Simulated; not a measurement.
Born–Oppenheimer molecular dynamics of C2H9AlO (13 atoms, charge 0, multiplicity 1). It starts from a rough guess of a transition structure, not a stationary point.

These are results of an electronic-structure code, UKS r2SCANh-D4/STO-3G, not measurements.

```
ensemble                      : NVE (velocity Verlet)
time step                     : 0.5 fs
steps asked                   : 150
starting velocities drawn for : 100 K
seed                          : 93334
```

Frames 0.5 fs apart, positions in Å, forces in eV/Å.

Velocities at 50.0 fs (Å/ps):

```
Al -4.06 10.30 12.44
O 2.59 -12.46 -1.61
C 2.33 2.41 -5.48
C 0.91 -7.45 -0.56
H 0.67 42.97 4.52
H -12.03 -67.50 -110.13
H -42.67 40.83 -56.66
H 2.54 42.29 -11.66
H 35.59 8.00 -26.95
H 7.21 -40.44 -25.22
H 24.02 -17.64 -3.22
H 3.62 -15.67 20.42
H 10.12 -10.84 -26.57
```

```xyz
13
Properties=species:S:1:pos:R:3:forces:R:3 time_fs=50.0 energy_less_start_eV=-2.244 T=1668
Al -0.081 0.385 0.458 -0.61 -1.24 -2.13
O 1.706 -0.120 -0.224 -0.07 -2.13 -0.64
C -0.586 -1.532 0.420 -0.95 1.15 -0.34
C -0.726 0.903 -1.351 2.00 -1.02 0.84
H 2.178 0.006 0.621 1.47 1.30 1.91
H 0.596 1.169 1.542 -0.44 0.13 0.25
H 1.905 -1.146 -0.230 -1.06 1.22 -0.86
H -0.134 -1.691 -0.555 -0.16 -0.68 -0.59
H -0.095 -2.254 1.053 0.13 -0.30 0.83
H -1.661 -1.847 0.291 1.22 0.60 0.41
H -0.481 1.844 -1.854 -0.08 0.11 0.39
H -0.106 0.122 -1.868 -0.64 0.83 -0.15
H -1.738 0.633 -1.594 -0.81 0.03 0.07
13
Properties=species:S:1:pos:R:3:forces:R:3 time_fs=50.5 energy_less_start_eV=-2.210 T=1642
Al -0.083 0.390 0.464 -1.28 -2.18 -3.45
O 1.707 -0.126 -0.225 -0.32 -0.36 -0.24
C -0.585 -1.530 0.417 -0.98 1.13 -0.40
C -0.725 0.899 -1.351 1.96 -1.02 0.93
H 2.180 0.029 0.625 1.19 0.81 1.22
H 0.589 1.136 1.488 0.25 1.04 1.50
H 1.882 -1.124 -0.259 -0.59 -0.08 -0.56
H -0.133 -1.671 -0.562 -0.15 -0.70 -0.57
H -0.077 -2.250 1.040 0.10 -0.32 0.81
H -1.655 -1.867 0.279 1.31 0.68 0.49
H -0.469 1.835 -1.855 -0.10 0.16 0.35
H -0.105 0.115 -1.858 -0.57 0.78 -0.19
H -1.734 0.627 -1.608 -0.82 0.07 0.09
13
Properties=species:S:1:pos:R:3:forces:R:3 time_fs=51.0 energy_less_start_eV=-2.006 T=1499
Al -0.085 0.395 0.470 -2.12 -3.25 -4.92
O 1.709 -0.133 -0.226 -0.48 1.80 0.42
C -0.584 -1.529 0.414 -0.85 1.05 -0.43
C -0.724 0.895 -1.351 1.79 -0.98 1.01
H 2.185 0.054 0.633 0.80 0.21 0.33
H 0.583 1.105 1.437 1.13 2.07 2.91
H 1.858 -1.102 -0.290 -0.09 -1.66 -0.31
H -0.132 -1.652 -0.570 -0.16 -0.71 -0.48
H -0.059 -2.247 1.030 0.03 -0.27 0.73
H -1.647 -1.884 0.268 1.28 0.72 0.56
H -0.457 1.827 -1.856 -0.13 0.20 0.32
H -0.105 0.110 -1.848 -0.46 0.68 -0.26
H -1.732 0.622 -1.621 -0.74 0.13 0.14
13
Properties=species:S:1:pos:R:3:forces:R:3 time_fs=51.5 energy_less_start_eV=-1.654 T=1256
Al -0.088 0.400 0.475 -3.03 -4.33 -6.37
O 1.710 -0.139 -0.227 -0.58 3.98 1.16
C -0.583 -1.527 0.411 -0.56 0.94 -0.45
C -0.723 0.891 -1.351 1.50 -0.90 1.07
H 2.192 0.080 0.641 0.39 -0.44 -0.57
H 0.580 1.078 1.392 2.09 3.12 4.32
H 1.834 -1.084 -0.321 0.35 -3.20 -0.15
H -0.132 -1.635 -0.579 -0.18 -0.71 -0.35
H -0.041 -2.245 1.021 -0.08 -0.16 0.59
H -1.636 -1.901 0.258 1.14 0.73 0.60
H -0.446 1.819 -1.855 -0.15 0.23 0.29
H -0.107 0.107 -1.839 -0.31 0.53 -0.35
H -1.732 0.617 -1.633 -0.57 0.21 0.21
13
Properties=species:S:1:pos:R:3:forces:R:3 time_fs=52.0 energy_less_start_eV=-1.267 T=991
Al -0.090 0.404 0.480 -3.83 -5.23 -7.54
O 1.711 -0.145 -0.228 -0.63 5.64 1.80
C -0.583 -1.525 0.408 -0.14 0.82 -0.45
C -0.721 0.886 -1.351 1.13 -0.76 1.11
H 2.199 0.104 0.648 0.05 -1.07 -1.32
H 0.582 1.060 1.359 2.96 3.98 5.44
H 1.810 -1.074 -0.353 0.66 -4.25 -0.04
H -0.132 -1.620 -0.588 -0.21 -0.71 -0.17
H -0.023 -2.243 1.014 -0.21 -0.01 0.43
H -1.622 -1.915 0.250 0.90 0.69 0.63
H -0.435 1.812 -1.854 -0.17 0.26 0.26
H -0.109 0.105 -1.831 -0.14 0.34 -0.45
H -1.733 0.613 -1.645 -0.35 0.30 0.30
13
Properties=species:S:1:pos:R:3:forces:R:3 time_fs=52.5 energy_less_start_eV=-0.994 T=803
Al -0.093 0.407 0.484 -4.26 -5.72 -8.14
O 1.712 -0.149 -0.228 -0.63 6.32 2.15
C -0.582 -1.523 0.405 0.37 0.71 -0.43
C -0.719 0.882 -1.350 0.72 -0.59 1.12
H 2.207 0.126 0.651 -0.19 -1.61 -1.82
H 0.591 1.050 1.338 3.47 4.43 6.01
H 1.789 -1.074 -0.385 0.83 -4.39 0.11
H -0.132 -1.607 -0.599 -0.25 -0.70 0.01
H -0.005 -2.241 1.007 -0.36 0.15 0.26
H -1.606 -1.928 0.243 0.56 0.62 0.64
H -0.424 1.805 -1.852 -0.20 0.27 0.25
H -0.111 0.103 -1.824 0.04 0.13 -0.56
H -1.735 0.609 -1.657 -0.11 0.39 0.40
13
Properties=species:S:1:pos:R:3:forces:R:3 time_fs=53.0 energy_less_start_eV=-0.924 T=753
Al -0.097 0.411 0.488 -4.14 -5.69 -8.01
O 1.713 -0.153 -0.228 -0.67 5.92 2.10
C -0.581 -1.521 0.402 0.93 0.62 -0.39
C -0.717 0.877 -1.349 0.33 -0.39 1.11
H 2.215 0.144 0.651 -0.30 -2.03 -2.06
H 0.608 1.052 1.331 3.44 4.35 5.86
H 1.769 -1.085 -0.416 0.90 -3.58 0.40
H -0.134 -1.595 -0.609 -0.28 -0.68 0.19
H 0.012 -2.239 1.002 -0.50 0.31 0.09
H -1.589 -1.939 0.238 0.17 0.51 0.63
H -0.414 1.799 -1.850 -0.22 0.27 0.24
H -0.114 0.102 -1.819 0.22 -0.09 -0.66
H -1.737 0.606 -1.667 0.12 0.47 0.49
13
Properties=species:S:1:pos:R:3:forces:R:3 time_fs=53.5 energy_less_start_eV=-1.027 T=820
Al -0.100 0.413 0.490 -3.47 -5.16 -7.23
O 1.714 -0.156 -0.228 -0.80 4.78 1.67
C -0.581 -1.518 0.399 1.49 0.58 -0.33
C -0.715 0.872 -1.348 -0.02 -0.17 1.07
H 2.221 0.157 0.645 -0.29 -2.31 -2.05
H 0.633 1.064 1.339 2.87 3.76 5.06
H 1.751 -1.104 -0.447 0.94 -2.14 0.83
H -0.135 -1.585 -0.619 -0.30 -0.66 0.34
H 0.027 -2.236 0.996 -0.62 0.45 -0.04
H -1.571 -1.949 0.235 -0.27 0.37 0.60
H -0.405 1.794 -1.847 -0.25 0.26 0.24
H -0.116 0.101 -1.814 0.37 -0.28 -0.75
H -1.739 0.605 -1.677 0.32 0.53 0.58
13
Properties=species:S:1:pos:R:3:forces:R:3 time_fs=54.0 energy_less_start_eV=-1.195 T=934
Al -0.104 0.416 0.492 -2.42 -4.33 -6.06
O 1.714 -0.158 -0.227 -1.05 3.35 0.98
C -0.579 -1.516 0.395 1.99 0.56 -0.27
C -0.713 0.868 -1.347 -0.27 0.03 1.00
H 2.227 0.165 0.635 -0.17 -2.45 -1.82
H 0.665 1.085 1.358 1.94 2.86 3.86
H 1.736 -1.128 -0.476 1.00 -0.54 1.31
H -0.138 -1.576 -0.628 -0.30 -0.64 0.46
H 0.041 -2.232 0.990 -0.70 0.55 -0.15
H -1.553 -1.958 0.232 -0.70 0.22 0.58
H -0.396 1.789 -1.844 -0.28 0.24 0.25
H -0.117 0.100 -1.812 0.48 -0.42 -0.80
H -1.740 0.604 -1.684 0.48 0.57 0.66
13
Properties=species:S:1:pos:R:3:forces:R:3 time_fs=54.5 energy_less_start_eV=-1.326 T=1024
Al -0.109 0.418 0.494 -1.23 -3.41 -4.79
O 1.715 -0.160 -0.227 -1.41 1.97 0.16
C -0.578 -1.513 0.392 2.38 0.57 -0.21
C -0.711 0.863 -1.345 -0.42 0.19 0.89
H 2.233 0.167 0.620 0.06 -2.45 -1.42
H 0.702 1.112 1.387 0.88 1.87 2.56
H 1.723 -1.154 -0.501 1.06 0.88 1.75
H -0.141 -1.569 -0.636 -0.29 -0.62 0.54
H 0.053 -2.227 0.984 -0.75 0.61 -0.21
H -1.538 -1.967 0.232 -1.07 0.09 0.55
H -0.387 1.785 -1.839 -0.30 0.21 0.26
H -0.116 0.097 -1.812 0.53 -0.49 -0.80
H -1.740 0.605 -1.691 0.57 0.58 0.71
13
Properties=species:S:1:pos:R:3:forces:R:3 time_fs=55.0 energy_less_start_eV=-1.372 T=1057
Al -0.113 0.419 0.495 -0.11 -2.55 -3.61
O 1.715 -0.161 -0.226 -1.86 0.80 -0.71
C -0.576 -1.510 0.388 2.59 0.57 -0.15
C -0.709 0.858 -1.344 -0.44 0.31 0.75
H 2.239 0.162 0.602 0.38 -2.32 -0.86
H 0.741 1.145 1.422 -0.12 0.93 1.35
H 1.712 -1.177 -0.523 1.11 1.98 2.10
H -0.145 -1.563 -0.642 -0.26 -0.60 0.56
H 0.064 -2.220 0.978 -0.75 0.62 -0.22
H -1.525 -1.976 0.232 -1.33 -0.01 0.54
H -0.380 1.781 -1.835 -0.32 0.18 0.27
H -0.115 0.093 -1.813 0.51 -0.48 -0.76
H -1.738 0.608 -1.695 0.60 0.57 0.74
13
Properties=species:S:1:pos:R:3:forces:R:3 time_fs=55.5 energy_less_start_eV=-1.336 T=1034
Al -0.117 0.420 0.496 0.84 -1.83 -2.62
O 1.715 -0.162 -0.225 -2.37 -0.13 -1.56
C -0.573 -1.508 0.385 2.60 0.55 -0.11
C -0.707 0.853 -1.342 -0.33 0.38 0.59
H 2.245 0.153 0.581 0.77 -2.10 -0.20
H 0.780 1.179 1.460 -0.95 0.15 0.35
H 1.704 -1.196 -0.539 1.15 2.73 2.33
H -0.150 -1.559 -0.648 -0.22 -0.57 0.54
H 0.073 -2.211 0.971 -0.70 0.58 -0.19
H -1.515 -1.984 0.234 -1.45 -0.03 0.54
H -0.373 1.778 -1.829 -0.33 0.15 0.28
H -0.112 0.088 -1.816 0.43 -0.40 -0.67
H -1.735 0.612 -1.698 0.55 0.53 0.74
```

Of the whole run (75 fs, mean temperature of the second half 1209 K): The conserved energy stayed within 1.3 meV per atom of its start (net change -0.083 meV per atom), so the integration is sound. The system heated up, since it started high on the potential surface and ran downhill. A run of 0.075 ps of so small a system gives no equilibrium averages. The orbitals stay closed-shell, which can raise the energy where a bond breaks towards radicals; this wasn't checked here. Limits of this set-up: minimal basis.

Run time: 22 min on 1 thread of Arm Neoverse N1 (shared host), peak memory 0.18 GiB.
